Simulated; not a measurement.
An input meant for CuPH₃F⁺, that is Cu(PH3)F with one electron fewer (charge 1, doublet; atoms displaced at random, 0.03 Å in each coordinate).

```yaml
crystal:
  periodic: [false, false, false]
  atoms:
    - {symbol: Cu, position_ang: [-0.037711, 0.034400, -1.469888]}
    - {symbol: P, position_ang: [-0.020470, -0.012826, 0.696190]}
    - {symbol: H, position_ang: [0.856507, -0.916251, 1.362903]}
    - {symbol: H, position_ang: [-1.216492, -0.259660, 1.381616]}
    - {symbol: H, position_ang: [0.000508, 0.246839, -3.236739]}
    - {symbol: F, position_ang: [0.000508, -0.053161, -3.236739]}
basis:
  gaussian: {orbitals: def2-SVPD, nuclear_model: gaussian}
total_charge: 1
magnetization: {spin_polarized: true, initial_magnetization: 1}
hamiltonian: {xc: {name: HF}}
correlation: {method: ccsd}
scf: {lower_state_search: off}
```

```sh
$ dft run in.yaml --threads 4 --pin off --events-out ev --progress --plain --max-ram 3916MiB
```

It prints (some lines left out):

```
Functional definition: HF
1040 factors; integrals over basis functions are off by at most 7.1e-4 eV
mean field evaluation 1: about -56485.6199 eV, gradient 6.9e1 eV
mean field evaluation 2: about -56485.7402 eV, gradient 6.9e1 eV
mean field evaluation 4: about -56500.4910 eV, gradient 1.3e1 eV
mean field evaluation 8: about -56501.2195 eV, gradient 5.4e-1 eV
mean field evaluation 16: about -56501.2276 eV, gradient 2.5e-6 eV
mean field -56501.22755765 eV, -2076.3818148360 hartree, gradient 2.6e-6 eV, S^2 0.764587; 0 other end points of the search recorded, 0 dependent functions left out
11 core orbitals not correlated: weight in the atoms' cores, before any rotation towards them, 1.000 or more for the frozen orbitals, at most 0.000 for the correlated occupied ones
reference -56501.22755765 eV, -2076.3818148360 hartree; 17, 16 occupied and 77, 78 virtual orbitals, 1040 factors
second order -18.69509580 eV of doubles, -0.00000000 eV of singles
cycle   1  -17.06407136 eV  change     1.6e0 eV  update   2.0e-1
cycle   2  -18.04436982 eV  change   -9.8e-1 eV  update   1.2e-1
cycle   3  -18.19842717 eV  change   -1.5e-1 eV  update   4.3e-2
cycle   4  -18.21452619 eV  change   -1.6e-2 eV  update   2.1e-2
cycle   5  -18.20084344 eV  change    1.4e-2 eV  update   1.1e-2
cycle   6  -18.20284098 eV  change   -2.0e-3 eV  update   5.4e-3
cycle   7  -18.20392327 eV  change   -1.1e-3 eV  update   3.1e-3
cycle   8  -18.20311394 eV  change    8.1e-4 eV  update   1.3e-3
cycle   9  -18.20340387 eV  change   -2.9e-4 eV  update   9.7e-4
cycle  10  -18.20442818 eV  change   -1.0e-3 eV  update   4.8e-4
cycle  11  -18.20401387 eV  change    4.1e-4 eV  update   3.0e-4
cycle  12  -18.20373457 eV  change    2.8e-4 eV  update   1.3e-4
cycle  13  -18.20395143 eV  change   -2.2e-4 eV  update   6.9e-5
cycle  14  -18.20383638 eV  change    1.2e-4 eV  update   4.1e-5
cycle  15  -18.20388323 eV  change   -4.7e-5 eV  update   2.5e-5
cycle  16  -18.20389889 eV  change   -1.6e-5 eV  update   1.5e-5
Total energy: -56519.43145654 eV, -2077.0507957813 hartree
Checks for a lower state left out: stability, starts, cluster_reference, orbital_swaps, neighbouring_geometries, increment
```

In this input one atom was put on top of another. Self-consistency was reached. The result belongs to that input, not to the species as meant.

Correlated methods freeze 11 core orbitals.

Time and hardware: the calculation behind this (6 atoms in its input) needed 15 s of wall time on 4 threads of Arm Neoverse V2. The host was shared with other jobs. The program was a development build.
